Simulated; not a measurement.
Input (B3LYP-D3(BJ)/def2-TZVP):

Input:
```yaml
crystal:
  periodic: [false, false, false]
  atoms:
    - {symbol: Ta, position_ang: [0.17510970, 0.29363431, 0.21558929]}
    - {symbol: O, position_ang: [1.44942077, -0.47842488, -0.74487307]}
    - {symbol: O, position_ang: [-0.59779152, -0.87587474, 1.30018809]}
    - {symbol: O, position_ang: [-1.02380235, 1.07343931, -0.83115550]}
basis:
  gaussian:
    orbitals: def2-TZVP
hamiltonian:
  xc: b3lyp
  dispersion: d3bj
magnetization: {spin_polarized: true, initial_magnetization: 1}
relax: {f_tol: 0.002, max_steps: 150}
```

Output:

```
Functional definition: B3LYP
integrals: 0.05 GiB planned
827 factors; their error is unknown
mean field: 0.57 GiB planned
mean field evaluation 1: about -7678.1350 eV, gradient 7.2e1 eV
mean field evaluation 2: about -7455.5885 eV, gradient 2.3e2 eV
mean field evaluation 4: about -7685.8827 eV, gradient 5.2e1 eV
mean field evaluation 8: about -7696.2120 eV, gradient 6.9e-1 eV
mean field evaluation 16: about -7696.2283 eV, gradient 7.8e-2 eV
mean field evaluation 32: about -7696.3869 eV, gradient 2.9e-4 eV
mean field evaluation 64: about -7695.7968 eV, gradient 5.0e0 eV
mean field -7696.38685990 eV, -282.8370003030 hartree, gradient 9.3e-6 eV, S^2 0.778630; 6 other end points of the search recorded, 0 dependent functions left out
the calculation of the forces begins
reference -7696.38707572 eV, -282.8370082342 hartree; 19, 18 occupied and 114, 115 virtual orbitals, 827 factors
relax step   1: F+E_penalty+E_count = -7696.51414654 eV  Δ(F+E_penalty+E_count) = +0.000e0 eV  max|allowed force component| = 1.880e0 eV/Å  Δτ_max = 0.0000 Å  (254 SCF iters, accepted)
these checks for a lower state are left out or cut short: starts, cluster_reference, orbital_swaps, neighbouring_geometries, increment
integrals: 0.05 GiB planned
827 factors; their error is unknown
mean field: 0.57 GiB planned
mean field -7696.46962806 eV, -282.8400419769 hartree, gradient 1.7e-5 eV, S^2 0.791219; 0 other end points of the search recorded, 0 dependent functions left out
the calculation of the forces begins
reference -7696.46984044 eV, -282.8400497816 hartree; 19, 18 occupied and 114, 115 virtual orbitals, 827 factors
relax step   2: F+E_penalty+E_count = -7696.59839658 eV  Δ(F+E_penalty+E_count) = -8.425e-2 eV  max|allowed force component| = 1.786e0 eV/Å  Δτ_max = 0.1951 Å  (74 SCF iters, accepted)
these checks for a lower state are left out or cut short: starts, cluster_reference, orbital_swaps, neighbouring_geometries, increment
integrals: 0.05 GiB planned
827 factors; their error is unknown
mean field: 0.57 GiB planned
mean field -7696.55849427 eV, -282.8433077497 hartree, gradient 1.2e-5 eV, S^2 0.785112; 0 other end points of the search recorded, 0 dependent functions left out
the calculation of the forces begins
reference -7696.55870840 eV, -282.8433156188 hartree; 19, 18 occupied and 114, 115 virtual orbitals, 827 factors
relax step   3: F+E_penalty+E_count = -7696.68659784 eV  Δ(F+E_penalty+E_count) = -8.820e-2 eV  max|allowed force component| = 1.731e-1 eV/Å  Δτ_max = 0.0780 Å  (68 SCF iters, accepted)
these checks for a lower state are left out or cut short: starts, cluster_reference, orbital_swaps, neighbouring_geometries, increment
integrals: 0.05 GiB planned
827 factors; their error is unknown
mean field: 0.57 GiB planned
mean field evaluation 96: about -7696.5615 eV, gradient 2.0e-4 eV
mean field -7696.56145088 eV, -282.8434164030 hartree, gradient 1.5e-5 eV, S^2 0.784796; 0 other end points of the search recorded, 0 dependent functions left out
the calculation of the forces begins
reference -7696.56166469 eV, -282.8434242605 hartree; 19, 18 occupied and 114, 115 virtual orbitals, 827 factors
relax step   4: F+E_penalty+E_count = -7696.68985947 eV  Δ(F+E_penalty+E_count) = -3.262e-3 eV  max|allowed force component| = 5.272e-2 eV/Å  Δτ_max = 0.0102 Å  (69 SCF iters, accepted)
these checks for a lower state are left out or cut short: starts, cluster_reference, orbital_swaps, neighbouring_geometries, increment
integrals: 0.05 GiB planned
827 factors; their error is unknown
mean field: 0.58 GiB planned
mean field -7696.56170351 eV, -282.8434256872 hartree, gradient 8.5e-6 eV, S^2 0.784747; 0 other end points of the search recorded, 0 dependent functions left out
the calculation of the forces begins
reference -7696.56191713 eV, -282.8434335373 hartree; 19, 18 occupied and 114, 115 virtual orbitals, 827 factors
relax step   5: F+E_penalty+E_count = -7696.69027247 eV  Δ(F+E_penalty+E_count) = -4.130e-4 eV  max|allowed force component| = 6.978e-2 eV/Å  Δτ_max = 0.0062 Å  (70 SCF iters, accepted)
these checks for a lower state are left out or cut short: starts, cluster_reference, orbital_swaps, neighbouring_geometries, increment
integrals: 0.05 GiB planned
[...]
integrals: 0.05 GiB planned
827 factors; their error is unknown
mean field: 0.58 GiB planned
mean field -7696.56860773 eV, -282.8436794123 hartree, gradient 1.1e-5 eV, S^2 0.783318; 0 other end points of the search recorded, 0 dependent functions left out
the calculation of the forces begins
reference -7696.56882137 eV, -282.8436872636 hartree; 19, 18 occupied and 114, 115 virtual orbitals, 827 factors
relax step   8: F+E_penalty+E_count = -7696.69717197 eV  Δ(F+E_penalty+E_count) = -6.467e-3 eV  max|allowed force component| = 5.079e-1 eV/Å  Δτ_max = 0.0099 Å  (82 SCF iters, accepted)
these checks for a lower state are left out or cut short: starts, cluster_reference, orbital_swaps, neighbouring_geometries, increment
integrals: 0.05 GiB planned
827 factors; their error is unknown
mean field: 0.57 GiB planned
mean field evaluation 160: about -7696.5831 eV, gradient 1.9e-5 eV
mean field -7696.58307040 eV, -282.8442109057 hartree, gradient 1.2e-5 eV, S^2 0.780878; 0 other end points of the search recorded, 0 dependent functions left out
the calculation of the forces begins
reference -7696.58328383 eV, -282.8442187491 hartree; 19, 18 occupied and 114, 115 virtual orbitals, 827 factors
relax step   9: F+E_penalty+E_count = -7696.71181305 eV  Δ(F+E_penalty+E_count) = -1.464e-2 eV  max|allowed force component| = 4.639e-1 eV/Å  Δτ_max = 0.0194 Å  (89 SCF iters, accepted)
these checks for a lower state are left out or cut short: starts, cluster_reference, orbital_swaps, neighbouring_geometries, increment
integrals: 0.05 GiB planned
827 factors; their error is unknown
mean field: 0.57 GiB planned
mean field -7696.48960177 eV, -282.8407759971 hartree, gradient 1.5e-5 eV, S^2 0.769757; 0 other end points of the search recorded, 0 dependent functions left out
the calculation of the forces begins
reference -7696.48981512 eV, -282.8407838374 hartree; 19, 18 occupied and 114, 115 virtual orbitals, 827 factors
relax step  10: F+E_penalty+E_count = -7696.61836081 eV  Δ(F+E_penalty+E_count) = +9.345e-2 eV  max|allowed force component| = 2.373e0 eV/Å  Δτ_max = 0.0738 Å  (76 SCF iters, rejected (line search))
these checks for a lower state are left out or cut short: starts, cluster_reference, orbital_swaps, neighbouring_geometries, increment
integrals: 0.05 GiB planned
827 factors; their error is unknown
mean field: 0.57 GiB planned
mean field -7696.59602772 eV, -282.8446870787 hartree, gradient 1.1e-5 eV, S^2 0.777590; 0 other end points of the search recorded, 0 dependent functions left out
the calculation of the forces begins
reference -7696.59624134 eV, -282.8446949289 hartree; 19, 18 occupied and 114, 115 virtual orbitals, 827 factors
relax step  11: F+E_penalty+E_count = -7696.72460122 eV  Δ(F+E_penalty+E_count) = -1.279e-2 eV  max|allowed force component| = 3.001e-1 eV/Å  Δτ_max = 0.0166 Å  (75 SCF iters, accepted)
these checks for a lower state are left out or cut short: starts, cluster_reference, orbital_swaps, neighbouring_geometries, increment
integrals: 0.05 GiB planned
827 factors; their error is unknown
mean field: 0.57 GiB planned
mean field evaluation 192: about -7696.5855 eV, gradient 1.0e-2 eV
mean field -7696.59979154 eV, -282.8448253965 hartree, gradient 9.1e-6 eV, S^2 0.767787; 0 other end points of the search recorded, 0 dependent functions left out
the calculation of the forces begins
reference -7696.60000570 eV, -282.8448332666 hartree; 19, 18 occupied and 114, 115 virtual orbitals, 827 factors
relax step  12: F+E_penalty+E_count = -7696.72804087 eV  Δ(F+E_penalty+E_count) = -3.440e-3 eV  max|allowed force component| = 6.017e-1 eV/Å  Δτ_max = 0.0338 Å  (79 SCF iters, accepted)
these checks for a lower state are left out or cut short: starts, cluster_reference, orbital_swaps, neighbouring_geometries, increment
integrals: 0.05 GiB planned
827 factors; their error is unknown
mean field: 0.57 GiB planned
mean field -7696.60642214 eV, -282.8450690665 hartree, gradient 9.7e-6 eV, S^2 0.771169; 0 other end points of the search recorded, 0 dependent functions left out
the calculation of the forces begins
reference -7696.60663624 eV, -282.8450769345 hartree; 19, 18 occupied and 114, 115 virtual orbitals, 827 factors
relax step  13: F+E_penalty+E_count = -7696.73468837 eV  Δ(F+E_penalty+E_count) = -6.648e-3 eV  max|allowed force component| = 2.573e-1 eV/Å  Δτ_max = 0.0177 Å  (75 SCF iters, accepted)
these checks for a lower state are left out or cut short: starts, cluster_reference, orbital_swaps, neighbouring_geometries, increment
integrals: 0.05 GiB planned
827 factors; their error is unknown
mean field: 0.57 GiB planned
mean field evaluation 224: about -7696.6086 eV, gradient 2.1e-5 eV
mean field -7696.60860577 eV, -282.8451493133 hartree, gradient 5.7e-6 eV, S^2 0.769480; 0 other end points of the search recorded, 0 dependent functions left out
the calculation of the forces begins
reference -7696.60881999 eV, -282.8451571858 hartree; 19, 18 occupied and 114, 115 virtual orbitals, 827 factors
relax step  14: F+E_penalty+E_count = -7696.73677745 eV  Δ(F+E_penalty+E_count) = -2.089e-3 eV  max|allowed force component| = 1.753e-1 eV/Å  Δτ_max = 0.0086 Å  (74 SCF iters, accepted)
these checks for a lower state are left out or cut short: starts, cluster_reference, orbital_swaps, neighbouring_geometries, increment
integrals: 0.05 GiB planned
827 factors; their error is unknown
mean field: 0.57 GiB planned
mean field -7696.60991787 eV, -282.8451975320 hartree, gradient 3.0e-6 eV, S^2 0.765883; 0 other end points of the search recorded, 0 dependent functions left out
the calculation of the forces begins
reference -7696.61013266 eV, -282.8452054254 hartree; 19, 18 occupied and 114, 115 virtual orbitals, 827 factors
relax step  15: F+E_penalty+E_count = -7696.73781862 eV  Δ(F+E_penalty+E_count) = -1.041e-3 eV  max|allowed force component| = 2.024e-1 eV/Å  Δτ_max = 0.0320 Å  (79 SCF iters, accepted)
these checks for a lower state are left out or cut short: starts, cluster_reference, orbital_swaps, neighbouring_geometries, increment
integrals: 0.05 GiB planned
827 factors; their error is unknown
mean field: 0.57 GiB planned
mean field evaluation 256: about -7696.6114 eV, gradient 6.7e-6 eV
mean field -7696.61139379 eV, -282.8452517712 hartree, gradient 6.8e-6 eV, S^2 0.767266; 0 other end points of the search recorded, 0 dependent functions left out
the calculation of the forces begins
reference -7696.61160836 eV, -282.8452596565 hartree; 19, 18 occupied and 114, 115 virtual orbitals, 827 factors
relax step  16: F+E_penalty+E_count = -7696.73940126 eV  Δ(F+E_penalty+E_count) = -1.583e-3 eV  max|allowed force component| = 5.894e-2 eV/Å  Δτ_max = 0.0091 Å  (72 SCF iters, accepted)
these checks for a lower state are left out or cut short: starts, cluster_reference, orbital_swaps, neighbouring_geometries, increment
integrals: 0.05 GiB planned
827 factors; their error is unknown
mean field: 0.57 GiB planned
mean field -7696.61152421 eV, -282.8452565641 hartree, gradient 1.9e-5 eV, S^2 0.767163; 0 other end points of the search recorded, 0 dependent functions left out
the calculation of the forces begins
reference -7696.61173875 eV, -282.8452644484 hartree; 19, 18 occupied and 114, 115 virtual orbitals, 827 factors
relax step  17: F+E_penalty+E_count = -7696.73953476 eV  Δ(F+E_penalty+E_count) = -1.335e-4 eV  max|allowed force component| = 1.635e-2 eV/Å  Δτ_max = 0.0034 Å  (68 SCF iters, accepted)
these checks for a lower state are left out or cut short: starts, cluster_reference, orbital_swaps, neighbouring_geometries, increment
integrals: 0.05 GiB planned
827 factors; their error is unknown
mean field: 0.57 GiB planned
mean field -7696.61152379 eV, -282.8452565487 hartree, gradient 3.8e-6 eV, S^2 0.767167; 0 other end points of the search recorded, 0 dependent functions left out
the calculation of the forces begins
reference -7696.61173833 eV, -282.8452644329 hartree; 19, 18 occupied and 114, 115 virtual orbitals, 827 factors
relax step  18: F+E_penalty+E_count = -7696.73954298 eV  Δ(F+E_penalty+E_count) = -8.219e-6 eV  max|allowed force component| = 2.513e-3 eV/Å  Δτ_max = 0.0009 Å  (78 SCF iters, accepted)
these checks for a lower state are left out or cut short: starts, cluster_reference, orbital_swaps, neighbouring_geometries, increment
integrals: 0.05 GiB planned
827 factors; their error is unknown
mean field: 0.57 GiB planned
mean field evaluation 288: about -7696.6115 eV, gradient 2.7e-5 eV
mean field -7696.61152627 eV, -282.8452566398 hartree, gradient 6.0e-6 eV, S^2 0.767167; 0 other end points of the search recorded, 0 dependent functions left out
the calculation of the forces begins
reference -7696.61174081 eV, -282.8452645240 hartree; 19, 18 occupied and 114, 115 virtual orbitals, 827 factors
relax step  19: F+E_penalty+E_count = -7696.73954390 eV  Δ(F+E_penalty+E_count) = -9.210e-7 eV  max|allowed force component| = 6.933e-4 eV/Å  Δτ_max = 0.0006 Å  (70 SCF iters, accepted)
integrals: 0.05 GiB planned
827 factors; their error is unknown
mean field: 0.57 GiB planned
mean field evaluation 320: about -7696.6115 eV, gradient 7.3e-4 eV
mean field -7696.61152627 eV, -282.8452566398 hartree, gradient 6.0e-6 eV, S^2 0.767167; 7 other end points of the search recorded, 0 dependent functions left out
the calculation of the forces begins
reference -7696.61174081 eV, -282.8452645240 hartree; 19, 18 occupied and 114, 115 virtual orbitals, 827 factors
Total energy: -7696.73975844 eV, -282.8499690852 hartree
Atom 0 at     0.172361     0.388836     0.303305 Å, force     0.000250    -0.000026    -0.000693 eV/Å
Atom 1 at     1.432977    -0.521186    -0.779247 Å, force    -0.000395     0.000229     0.000426 eV/Å
Atom 2 at    -0.593967    -0.879818     1.249959 Å, force     0.000003    -0.000199     0.000112 eV/Å
Atom 3 at    -1.008435     1.024942    -0.834269 Å, force     0.000142    -0.000004     0.000154 eV/Å
Dipole moment:     0.696963     0.862618     0.649768 e Å
```

The spin state was set by rule; other spins were not relaxed.
